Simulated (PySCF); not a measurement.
## ThO2(NH3)4 at several levels of theory

Computed with PySCF 2.14.0 (density fitting, no spin-orbit coupling) at the geometry relaxed with TPSS:

```xyz
19
ThO2(NH3)4 (singlet)
Th    0.0000    0.0000    0.0000
O     0.0000    0.0000    1.9858
O     0.0000    0.0000   -1.9858
N     2.8089   -0.0068    0.0000
H     3.1974   -0.4685    0.8306
H     3.1974   -0.4685   -0.8306
H     3.1984    0.9432    0.0000
N     0.0068    2.8089    0.0000
H     0.4685    3.1974    0.8306
H     0.4685    3.1974   -0.8306
H    -0.9432    3.1984    0.0000
N    -2.8089    0.0068    0.0000
H    -3.1974    0.4685    0.8306
H    -3.1974    0.4685   -0.8306
H    -3.1984   -0.9432    0.0000
N    -0.0068   -2.8089    0.0000
H    -0.4685   -3.1974    0.8306
H    -0.4685   -3.1974   -0.8306
H     0.9432   -3.1984    0.0000
```

| level | basis | state | HOMO (eV) | gap (eV) | charge on Th1 (e) | population of f-type functions on Th1 (core shells left out) | dipole about the centre of mass (D) | largest force component (eV/Å) |
| --- | --- | --- | --- | --- | --- | --- | --- | --- |
| TPSS | Th Stuttgart RSC 1997 with ECP60, O def2-SVP, N def2-SVP, H def2-SVP | singlet | -2.14 | 1.19 | 0.13 | 1.46 | 0.00 | 0.00 |
| BP86 | the same | singlet | -2.25 | 1.28 | -0.03 | 1.49 | 0.00 | 0.12 |
| TPSSh | the same | singlet | -2.66 | 1.92 | 0.24 | 1.42 | 0.00 | 0.18 |
| CAM-B3LYP | the same | singlet | -4.90 | 4.78 | 0.15 | 1.42 | 0.00 | 0.38 |

Charges are Mulliken's, which hang on the basis. The relaxation used the grid (50, 194), these runs (75, 302) or, all-electron (x2c bases, spin-free X2C Hamiltonian), (99, 590).

Question: What does r2SCAN with Th Stuttgart RSC 1997 with ECP60, O def2-SVP, N def2-SVP, H def2-SVP give here?

Answer: state singlet, HOMO (eV) -2.27, gap (eV) 1.75, charge on Th1 (e) 0.26, population of f-type functions on Th1 (core shells left out) 1.42, dipole about the centre of mass (D) 0.00, largest force component (eV/Å) 0.23. Time: 58 s on 4 threads of AMD EPYC 7R43 64-Core Processor (Zen 3), on a shared host, from an already converged density.

In the first row's basis the gap widens with exact exchange: 1.2 to 1.8 eV for TPSS, BP86, r2SCAN (none); 1.9 eV for TPSSh (a fixed share); 4.8 eV for CAM-B3LYP (rising or full at long range).

No frequency check is given that shows the relaxed geometry to be a minimum.

Small gap, closed shell not tested for a spin-broken solution: TPSSh.
